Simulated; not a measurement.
**Molecular dynamics of ClH₅Sn**

input.yaml

```yaml
crystal:
  periodic: [false, false, false]
  atoms:
    - { symbol: Sn, position_ang: [-0.237945, -4.0e-06, -0.178648] }
    - { symbol: Cl, position_ang: [-0.044729, 6.1e-05, 2.689612] }
    - { symbol: H, position_ang: [1.459245, -3.2e-05, 0.052267] }
    - { symbol: H, position_ang: [-0.756065, 1.452114, -0.936685] }
    - { symbol: H, position_ang: [-0.756077, -1.452086, -0.936751] }
    - { symbol: H, position_ang: [-1.879306, -4.6e-05, 0.907507] }
    - { symbol: H, position_ang: [-1.340923, -6.0e-06, 1.720499] }
basis:
  gaussian: { orbitals: def2-TZVP }
hamiltonian:
  xc: pbe
  dispersion: d4
md:
  timestep: 0.5
  n_steps: 200
  ensemble: nve
  temperature: 300.0
  initial_velocities: maxwell_boltzmann
  seed: 11250
```

Launched with:

```bash
$ dft run input.yaml --threads 4 --pin off --max-ram 5120MiB --backend cpu --events-out ev --progress --plain --runs-dir out
```

It starts at the highest image of a converged band. Of that band: A vibrational analysis at the climbing image gives 2 clearly imaginary modes (938i, 129i cm⁻¹): a point of higher order, so a lower path passes nearby.

Output, in part (step lines, the closing report, with atoms numbered from 0):

```
md step     0: t =     0.00 fs  T =   300.0 K  F+E_penalty+E_count = -18428.65438633 eV  E_kin = 0.193890 eV  conserved = -18428.46049633 eV  (25 SCF iters)
md step     1: t =     0.50 fs  T =   294.7 K  F+E_penalty+E_count = -18428.65093339 eV  E_kin = 0.190437 eV  conserved = -18428.46049676 eV  (28 SCF iters)
md step     2: t =     1.00 fs  T =   279.0 K  F+E_penalty+E_count = -18428.64077226 eV  E_kin = 0.180328 eV  conserved = -18428.46044415 eV  (28 SCF iters)
md step     3: t =     1.50 fs  T =   254.5 K  F+E_penalty+E_count = -18428.62483726 eV  E_kin = 0.164499 eV  conserved = -18428.46033854 eV  (28 SCF iters)
md step     4: t =     2.00 fs  T =   223.9 K  F+E_penalty+E_count = -18428.60488194 eV  E_kin = 0.144692 eV  conserved = -18428.46019005 eV  (28 SCF iters)
md step     5: t =     2.50 fs  T =   190.8 K  F+E_penalty+E_count = -18428.58330959 eV  E_kin = 0.123290 eV  conserved = -18428.46001947 eV  (28 SCF iters)
md step     6: t =     3.00 fs  T =   159.4 K  F+E_penalty+E_count = -18428.56284412 eV  E_kin = 0.102989 eV  conserved = -18428.45985544 eV  (28 SCF iters)
md step     7: t =     3.50 fs  T =   133.6 K  F+E_penalty+E_count = -18428.54608357 eV  E_kin = 0.086355 eV  conserved = -18428.45972866 eV  (28 SCF iters)
[... lines left out ...]
Total energy: -18429.47121969 eV, -677.2705753795 hartree
Atom 0 at    -0.265638     0.036341    -0.450242 Å, force    -0.639075    -0.773059     0.485874 eV/Å
Atom 1 at    -0.001124    -0.126901     3.540930 Å, force    -0.139830     0.124621     0.207951 eV/Å
Atom 2 at     0.947582     1.234941    -0.384988 Å, force    -0.001420     0.133274    -0.133659 eV/Å
Atom 3 at    -0.145190    -1.057215    -1.795996 Å, force    -0.053921     0.423580    -0.090040 eV/Å
Atom 4 at     0.155982    -1.163807     0.809218 Å, force    -0.370879     0.656640    -0.330121 eV/Å
Atom 5 at    -1.939630     0.745661    -0.348243 Å, force     1.084040    -0.472579     0.013524 eV/Å
Atom 6 at    -0.564072     0.425211     4.572193 Å, force     0.121086    -0.092476    -0.153528 eV/Å
Dipole moment:    -0.117579     0.190673     0.197627 e Å
```

The steps, from the saved trajectory:

```tsv
time (fs)	T (K)	potential energy less start (eV)	conserved less start (meV/atom)
0	300	0.000	0.00
3	159	0.092	0.09
6	141	0.103	0.07
9	173	0.082	0.03
12	60	0.156	0.10
15	123	0.115	0.08
18	259	0.027	0.01
21	178	0.080	0.10
24	265	0.023	0.07
27	439	-0.089	0.02
30	416	-0.075	0.05
33	483	-0.118	0.07
36	722	-0.272	0.01
39	845	-0.352	0.05
42	982	-0.441	-0.01
45	994	-0.448	0.08
48	1088	-0.509	-0.01
51	1039	-0.477	0.07
54	1159	-0.555	-0.01
57	1244	-0.610	0.04
60	1319	-0.658	0.03
63	1418	-0.722	0.05
66	1562	-0.816	-0.03
69	1546	-0.805	0.04
72	1610	-0.847	0.02
75	1614	-0.849	0.01
78	1507	-0.780	0.04
81	1489	-0.768	0.02
84	1476	-0.759	0.06
87	1524	-0.791	0.02
90	1597	-0.838	0.05
93	1730	-0.924	-0.05
96	1619	-0.852	0.06
99	1566	-0.818	0.02
```

The run went to its last step. The conserved energy stayed within 0.13 meV per atom of its start (net change -0.01 meV per atom), so the integration is sound. The kinetic energy rose, since the run started high on the potential surface and went downhill. It ends in pieces (ClH + H4Sn), so much of that is their flight and rotation, not heat. A run of 0.1 ps of so small a system gives no equilibrium averages. The orbitals stay closed-shell, which can raise the energy where a bond breaks towards radicals; this wasn't checked here.

Between its relaxed ends the band would form Sn1–H6, Cl2–H7 and break Sn1–Cl2, H6–H7. These pairs go: Sn1–H6 1.97 → 1.82 Å, Cl2–H7 1.62 → 1.30 Å, Sn1–Cl2 2.87 → 4.00 Å, H6–H7 0.98 → 5.12 Å. In the last frame they stand as after the step (other bonds may differ from the relaxed reactants and products). It ends as ClH + H4Sn. Pairs count as bonded within 1.25 times the sum of covalent radii (0.12 Å more for H–H).

Last frame:

```xyz
7
Properties=species:S:1:pos:R:3
Sn -0.266 0.036 -0.450
Cl -0.001 -0.127 3.541
H 0.948 1.235 -0.385
H -0.145 -1.057 -1.796
H 0.156 -1.164 0.809
H -1.940 0.746 -0.348
H -0.564 0.425 4.572
```

Run time: 2.8 min on 4 threads of Arm Neoverse V1 (shared host), peak memory 0.19 GiB.
